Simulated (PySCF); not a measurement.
## Deprotonation sites of 3-fluorotoluene

Molecule: 3-fluorotoluene, `Cc1cccc(F)c1` (C7H7F). Non-hydrogen atoms are numbered in `[CH3:1][c:2]1[cH:3][cH:4][cH:5][c:6]([F:7])[cH:8]1`. These are map numbers, not IUPAC locants.

These are calculated values, ωB97X-D3(BJ)/ma-def2-TZVP in PySCF (grid level 2) at geometries from PBE0-D3(BJ)/ma-def2-SVP. The prefix ma- adds one diffuse s and one diffuse p function on all atoms but H. ωB97X-D3(BJ) is ωB97X-V with D3(BJ) in place of VV10. Zero-point and thermal terms (298.15 K, 1 bar) come from unscaled GFN2-xTB harmonic frequencies, with soft modes damped to free rotors in the entropy. These were taken at the GFN2-xTB minima.

| site | product | ΔH(acid) / kJ/mol | ΔG(acid) / kJ/mol | gas share | above best in methanol / kJ/mol |
| --- | --- | --- | --- | --- | --- |
| C1 (benzylic-type carbon) | `[CH2-]c1cccc(F)c1` | 1594 | 1564 | > 99.9 % | 0.0 |
| C8 (aromatic carbon) | `Cc1[c-]c(F)ccc1` | 1637 | 1605 | < 0.1 % | 9.7 |
| C5 (aromatic carbon) | `Cc1cc[c-]c(F)c1` | 1643 | 1609 | < 0.1 % | 7.7 |
| C4 (aromatic carbon) | `Cc1c[c-]cc(F)c1` | 1667 | 1634 | < 0.1 % | 37.2 |
| C3 (aromatic carbon) | `Cc1[c-]ccc(F)c1` | 1672 | 1639 | < 0.1 % | 46.4 |

ΔH and ΔG refer to AH → A⁻ + H⁺ in the gas phase. Shares are Boltzmann weights among the listed products; an error of 10 kJ/mol changes a ratio about 56-fold. Sites whose products fell apart, merged with another or lost in a GFN2-xTB screen aren't listed. Values in solvent are IEF-PCM free energies relative to the most favourable product.

Among these, C1 (benzylic-type carbon) wins by 41 kJ/mol in gas-phase free energy over C8.

In methanol the product from C1 is solvated 198 kJ/mol more strongly than the parent (electrostatics only).

Vertical detachment energies of the anions: `[CH2-]c1cccc(F)c1` 1.14 eV.

Measured values (NIST Chemistry WebBook, evaluated or the median of agreeing entries): deprotonation enthalpy (ΔH) 1570 kJ/mol (computed 1594, difference 24); gas-phase acidity (ΔG) 1541 kJ/mol (computed 1564, difference 23). These are compared with the most favourable site that keeps the skeleton.

Note: the order of C8 and C5, of C4 and C3 is undecided: the gaps lie inside the method's error (some 10 kJ/mol, one structure a species).

Run with `OMP_NUM_THREADS=1 python redox_run.py task.json out` on 1 thread of Arm Neoverse V1, a shared host. Structures, frequencies and single points: 15 min of wall time.
